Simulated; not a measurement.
The mean radii <r> (bohr) of the occupied orbitals of an atom or ion are listed with their occupations. All-electron calculation, Dirac Kohn-Sham, PBEsol, spin-unpolarised, spherical densities, point nucleus. Program: a radial shooting solver on a logarithmic mesh with Libxc functionals.

orbital     occ.       <r>
1s1/2          2  0.009720
2s1/2          2   0.03996
2p1/2          2   0.03115
2p3/2          4   0.04462
3s1/2          2    0.1062
3p1/2          2   0.09850
3p3/2          4    0.1225
3d3/2          4    0.1044
3d5/2          6    0.1109
4s1/2          2    0.2282
4p1/2          2    0.2243
4p3/2          4    0.2683
4d3/2          4    0.2596
4d5/2          6    0.2712
4f5/2          6    0.2504
4f7/2          8    0.2558
5s1/2          2    0.4518
5p1/2          2    0.4604
5p3/2          4    0.5467
5d3/2          4    0.5783
5d5/2          6    0.6039
6s1/2          2    0.9231
6p1/2    1.66667    0.9881
5f5/2          6    0.7014
5f7/2          8    0.7182
6p3/2    3.33333     1.220
6d3/2          4     1.588
7s1/2          2     2.278
6d5/2          6     1.708
7d3/2        0.4     10.25
7d5/2        0.6     10.50

Name the element and its charge. Open shells, if any, are shared by 2j + 1.

Answer. Z = 112, copernicium, charge 0: Cn in [Hg] 5f14 6p5 6d10 7s2 7d1. The 1s radius gives Z: for a bare nucleus <r> = (2 gamma + 1)/(2Z) with gamma = sqrt(1 - (Z/c)^2), 0.009609 bohr for Z = 112, and screening makes it slightly larger (0.009720 here). The occupations add up to 112, and the charge is Z minus that.

Cost: the calculation behind this took 0.27 s of wall time on one thread of Arm Neoverse V2. The host was shared with other jobs, which can slow a run.
